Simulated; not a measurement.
Computed with an electronic-structure code on PBE0-D4/def2-TZVP structures; ΔE is electronic, products minus reactants. CCSD(T)/CBS adds triple-zeta CCSD(T) − MP2 to the extrapolated MP2 energy (def2 sets, frozen cores). Functionals use def2-TZVPP. HSE06 is defined as in plane-wave codes. For Ga, Se outer-core shells are correlated without core-valence functions, which leaves a few kJ/mol of doubt a bond. Scalar relativity is left out up to krypton. One conformer a species, not always the lowest.

Reaction (formal exchange of groups at the Si–Se bond): `C[Si](C)(C)[Se][Si](Cl)(Cl)Cl` + `[Cl][GaH][Cl]` → `C[Si](C)(C)[Ga]([Cl])[Cl]` + `Cl[Si](Cl)(Cl)[SeH]`

```csv
level,ΔE (kJ/mol)
r2SCAN-D4,53.1
r2SCANh-D4,55.0
HSE06-D4,51.7
RPA@PBE/def2-TZVPP,49.8
CCSD(T)/def2-SVP,58.3
HF/def2-TZVPP,53.0
SCS-MP2/def2-QZVPP,61.4
CCSD/CBS(def2),55.2
```

**Question.** What does CCSD(T)/CBS give? (Best estimate.)

**Answer.** The program gave: +57.1 kJ/mol. The listed levels differ from it by -4.0, -2.1, -5.4, -7.3, 1.2, -4.1, 4.3, -1.9 kJ/mol.

Largest T1 diagnostic among the species: 0.011.

The D4 term adds +15.2 kJ/mol with B3LYP and +8.8 kJ/mol with PBE0; it sums over pairs of atoms, weighted by their polarisabilities, and B3LYP, whose exchange is more repulsive, gets the larger term. From r2SCAN to r2SCAN0 (25 % exact exchange), in def2-TZVPP and without D4, ΔE moves by +3.8 kJ/mol.

B3LYP here is the variant with VWN-RPA as its local correlation; programs differ in this.

CCSD(T)/CBS has its own doubt, a few kJ/mol and more with outer-core shells, so smaller differences from it don't rank the levels.

Wall-clock times of runs on species here (4 to 18 atoms): PBE0-D4/def2-TZVPP single point (4 runs), 3.3 to 16 s each on 2 to 4 threads, plus one NVIDIA H100 GPU for 2 of the runs; PBE0-D4/def2-TZVP vibrational analysis (3 runs), 53 s to 2.4 min each on 2 to 4 threads, plus one NVIDIA H100 GPU for one of the runs. They ran on AMD EPYC 7R13 or Intel Xeon at 2.8 GHz (where recorded). Some hosts and some GPUs were shared, and the program was a development build.
